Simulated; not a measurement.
Reaction (ligand exchange at the Sn–O bond): `C[O][SnH]([OH])[OH]` + HBr → `C[O][SnH]([OH])[Br]` + H₂O

Calculated with an electronic-structure code (gas phase, PBE0-D4/def2-TZVP geometries, no zero-point term in ΔE). CCSD(T)/CBS is the MP2 limit (def2-TZVPP, def2-QZVPP) plus CCSD(T) − MP2 in def2-TZVPP, frozen cores. This one scheme is used for every species. DFT in def2-TZVPP. Elements past krypton have def2 core potentials. For Br, Sn outer-core shells are correlated without core-valence functions, which leaves a few kJ/mol of doubt a bond. Scalar relativity is left out up to krypton. Each species was taken in one conformer, which may not be the lowest.

`C[O][SnH]([OH])[OH]`:

Z-matrix (Å, degrees):
```
C
O 1 1.410
H 1 1.093 2 108.0
H 1 1.098 2 112.3 3 118.8
H 1 1.097 2 112.3 3 -119.1
Sn 2 1.952 1 120.6 3 175.5
O 6 1.948 2 110.0 1 -42.0
O 6 1.958 2 107.7 1 69.1
H 6 1.690 2 108.0 1 -164.8
H 7 0.961 6 111.5 2 100.1
H 8 0.960 6 113.3 2 29.4
```

HBr:

```xyz
2

Br   -0.035    0.177    0.687
H     0.035   -0.177   -0.687
```

`C[O][SnH]([OH])[Br]`:

Cartesian coordinates in Å:
```
C -0.609 0.040 1.641
O -0.729 -0.437 0.320
Sn 0.711 -0.284 -0.981
O -0.183 -0.410 -2.698
Br 1.684 1.970 -0.669
H 0.080 -0.571 2.238
H -0.270 1.081 1.681
H -1.597 -0.015 2.104
H 1.904 -1.483 -0.902
H -0.991 0.109 -2.734
```

H₂O:

```xyz
3

O     0.182    0.293   -0.180
H     0.556   -0.549    0.088
H    -0.738    0.255    0.092
```

| level | ΔE (kcal/mol) |
| --- | --- |
| ωB97X-V | -18.5 |
| B2PLYP | -18.5 |
| r2SCAN | -19.4 |
| MP2/def2-QZVPP | -20.2 |

What does CCSD(T)/CBS give? (Best estimate.)

The calculation gave: -20.0 kcal/mol. The listed levels differ from it by 1.5, 1.5, 0.6, -0.2 kcal/mol.

Largest T1 diagnostic among the species: 0.014.

From PBE to PBE0 (25 % exact exchange), in def2-TZVPP and without D4, ΔE moves by −1.4 kcal/mol. The D4 term adds −0.9 kcal/mol with B3LYP and −0.5 kcal/mol with PBE0; it sums over pairs of atoms, weighted by their polarisabilities, and B3LYP, whose exchange is more repulsive, gets the larger term.

B3LYP here is the variant with VWN-RPA as its local correlation; programs differ in this.

CCSD(T)/CBS has its own doubt, a few kJ/mol and more with outer-core shells, so smaller differences from it don't rank the levels.

Wall-clock times of runs on species here (2 to 11 atoms): PBE0-D4/def2-TZVPP single point (4 runs), 0.2 to 7 s each on 2 to 4 threads; CCSD(T)/def2-TZVPP single point (4 runs), 0.3 s to 2.4 min each on 2 to 4 threads, plus one NVIDIA H100 GPU for one of the runs; CCSD(T)/def2-QZVPP single point (2 runs), 1.4 to 6.5 s each on 2 threads; PBE0-D4/def2-TZVP relaxation (4 runs), 0.8 to 50 s each on 2 to 4 threads, plus one NVIDIA H100 GPU for one of the runs. They ran on AMD EPYC 7R13 or Intel Xeon Platinum 8581C (where recorded). Some hosts and some GPUs were shared, so the times are rough. The program was a development build.
